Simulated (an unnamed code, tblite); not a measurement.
Series LaX3: vertical IE (eV) at several levels, gas phase, relaxed structures; the unnamed code, xTB through tblite. Core potentials for La in the def2 sets, no spin–orbit coupling. Raw xTB energies of ions are shifted by several eV. Names give formal oxidation states. A dash marks a value that wasn't run or was left out as unsound. The structures are stationary points that may keep the symmetry of their start. Remarks come from the PBE and PBE0 runs and from stability tests at other levels; not every state was tested. HOMO above LUMO (over both spins in singlets and doublets, within one spin in higher multiplets; at PBE or PBE0), or a gap under 0.15 eV within one spin, warns that the state may not be the lowest or that an electron is smeared out.

| species | state | geometry | GFN1-xTB | PBE-D4/def2-TZVP | r2SCAN-D4/def2-TZVP | PBE0-D4/def2-TZVP | remarks |
| --- | --- | --- | --- | --- | --- | --- | --- |
| LaBr3 | singlet to doublet | PBE0-D4/def2-SVP | 13.72 | 9.51 | 9.79 | 10.06 | gap within one spin near zero at PBE or PBE0 (+1 doublet) |
| LaF3 | singlet to doublet | PBE0-D4/def2-TZVP | 17.59 | 11.40 | 11.62 | 12.14 | gap within one spin near zero at PBE or PBE0 (+1 doublet) |
| LaCl3 | singlet to doublet | PBE-D4/def2-SVP | 15.13 | 10.11 | 10.38 | 10.70 | gap within one spin near zero at PBE or PBE0 (+1 doublet) |
| La(NH2)3 (LaN3H6) | singlet to doublet | r2SCAN-D4/def2-SVP | 12.15 | 7.27 | 7.36 | 7.69 | – |
| LaMe3 (C3H9La) | singlet to doublet | PBE0-D4/def2-SVP | 12.31 | 7.54 | 7.53 | 7.82 | gap within one spin near zero at PBE or PBE0 (+1 doublet) |
| La(NMe2)3 (C6H18LaN3) | singlet to doublet | PBE-D4/def2-SVP | 11.31 | 6.28 | – | 6.69 | – |

Over the 5 species that have every level, the mean is 14.18 at GFN1-xTB, 9.17 at PBE-D4/def2-TZVP, 9.34 at r2SCAN-D4/def2-TZVP, 9.68 at PBE0-D4/def2-TZVP.

Run times: r2SCAN-D4/def2-SVP relaxation in the unnamed code (10 atoms), 47 s on 4 threads. Each time covers all that its run computed. The hosts were shared with other jobs. The unnamed code was a development build.
